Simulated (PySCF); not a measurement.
C7H7BrO2.
SMILES with atom numbers: `[CH3:1][CH2:2][c:3]1[cH:4][cH:5][o:6][c:7]1[C:8](=[O:9])[Br:10]` (hydrogens: H11, H12, H13 on C1; H14, H15 on C2; H16 on C4; H17 on C5)

Geometry (PBE0-D3(BJ)/def2-SVP, Å), atoms numbered from 1 in this order:
```xyz
17
C7H7BrO2 angstrom
C      1.707    0.679    1.192
C      1.452   -0.057   -0.122
C      0.035   -0.507   -0.267
C     -0.489   -1.805   -0.006
C     -1.835   -1.733   -0.247
O     -2.185   -0.506   -0.633
C     -1.061    0.250   -0.646
C     -1.111    1.642   -1.037
O     -0.183    2.389   -1.045
Br    -2.887    2.258   -1.577
H      1.092    1.589    1.251
H      2.762    0.981    1.268
H      1.469    0.045    2.060
H      1.705    0.607   -0.962
H      2.107   -0.939   -0.192
H      0.068   -2.682    0.316
H     -2.638   -2.464   -0.188
```

All values: PBE0/pcSseg-1 (PySCF, non-relativistic), on one gas-phase PBE0-D3(BJ)/def2-SVP geometry that isn't relaxed in the solvent. The solvent is an IEF-PCM continuum (van der Waals radii × 1.2). Specific hydrogen bonds and non-electrostatic terms are outside this model. Spin–orbit coupling is left out although an atom past zinc is present.

```json
{"run": "gas", "E − E(gas) (kJ/mol)": "0.00", "HOMO (eV)": "-7.46", "HOMO–LUMO gap (eV)": "5.41", "dipole (D)": "4.45"}
{"run": "P", "E − E(gas) (kJ/mol)": "-22.25", "HOMO (eV)": "-7.34", "HOMO–LUMO gap (eV)": "5.29", "dipole (D)": "5.93"}
{"run": "Q", "E − E(gas) (kJ/mol)": "-23.68", "HOMO (eV)": "-7.34", "HOMO–LUMO gap (eV)": "5.28", "dipole (D)": "6.03"}
```

Task: The runs were made in acetone and water. Which run belongs to which solvent?

Result: P = acetone, Q = water. The dielectric constants are 20.49 (acetone), 78.36 (water), and the energy falls further as ε rises. In this model the ground state sees the solvent through ε alone.

Task: How constant is the ratio of the lowering to (ε − 1)/(2ε + 1)?

Result: 
| solvent | (ε − 1)/(2ε + 1) | E − E(gas) (kJ/mol) | ratio (kJ/mol) | polarisation term (kJ/mol) |
| --- | --- | --- | --- | --- |
| acetone | 0.464 | -22.25 | -47.9 | -26.58 |
| water | 0.490 | -23.68 | -48.3 | -28.61 |

The ratio changes by +0.7 % in size from acetone to water. The polarisation term is half the interaction of the solute with the induced surface charges.

Time and hardware: 3 timed runs behind this (PBE0/pcSseg-1 NMR shielding; inputs of 17 atoms) needed 41 to 51 s of wall time each, on one thread of Arm Neoverse V2. The hosts were shared with other jobs.
